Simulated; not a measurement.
Reactions of C2H9InSi (`[CH3][In]([CH3])[SiH3]`).

Program: an electronic-structure code. Geometries: PBE0-D4/def2-TZVP. ΔE: electronic, gas phase. CCSD(T)/CBS is the MP2 limit (def2-TZVPP, def2-QZVPP) plus CCSD(T) − MP2 in def2-TZVPP, frozen cores. This one scheme is used for every species, atoms too. For atomizations the MP2-based limit and the directly extrapolated one differ by several kJ/mol either way, and by 10 to 25 for some Ge, Se and Sn compounds, so smaller differences from it don't rank the levels. Open shells (•) are unrestricted, without spin–orbit coupling. Spin–orbit coupling would lower the free atoms: a little for C, Si; strongly for In. def2 core potentials past Kr. For As, Ge, In, Se outer-core shells are correlated without core-valence functions, so the limit isn't a true one: a few kJ/mol of doubt a bond, and 10 to 20 or more in all where bonds break to atoms. Scalar relativity is left out up to krypton. One conformer a species, not always the lowest.

Question: Order these by ΔE at CCSD(T)/CBS, lowest first. (Best estimate.)
A. `[CH3][In]([CH3])[SiH3]` + `F[C@H]1C[Si@@H]1Cl` → `[CH3][In]([F])[SiH3]` + `C[C@H]1C[Si@H]1Cl`
B. `[CH3][In]([CH3])[SiH3]` + BH₃ → `[BH2][In]([CH3])[SiH3]` + CH₄
C. `[CH3][In]([CH3])[SiH3]` + `[CH3][GeH]([NH2])[SH]` → `[CH3][In]([CH3])[SH]` + `[CH3][GeH]([NH2])[SiH3]`
D. `[CH3][In]([CH3])[SiH3]` → 2 C• + 9 H• + In• + Si•
E. `[CH3][In]([CH3])[SiH3]` + H₂Se → `[CH3][In]([CH3])[SeH]` + SiH₄
F. `[CH3][In]([CH3])[SiH3]` + `CC[AsH]C` → `C[AsH]C[SiH3]` + trimethylindium
G. `[CH3][In]([CH3])[SiH3]` → `[SiH3]C[CH2][InH2]`
H. `[CH3][In]([CH3])[SiH3]` + `C#CBN=C` → `C#[C][In]([CH3])[CH3]` + `C=NB[SiH3]`

Answer: A (-175.3 kJ/mol), E (-104.0 kJ/mol), C (-36.6 kJ/mol), B (-19.4 kJ/mol), F (+2.6 kJ/mol), H (+37.0 kJ/mol), G (+70.8 kJ/mol), D (+4168.5 kJ/mol).

Largest T1 diagnostic: 0.017, for `C=NB[SiH3]`.

Wall-clock times of runs on species here (3 to 13 atoms): PBE0-D4/def2-TZVPP single point (20 runs), 0.25 to 7.5 s each; MP2/def2-QZVPP single point (16 runs), 8.5 to 55 s each; PBE0-D4/def2-TZVP relaxation (20 runs), 0.85 s to 2.4 min each; PBE0-D4/def2-TZVP vibrational analysis (17 runs), 1.7 s to 6 min each. They ran on 2 to 4 threads of various AMD EPYC, Arm Neoverse and Intel Xeon processors (where recorded). Some hosts were shared with other jobs. The program was a development build.
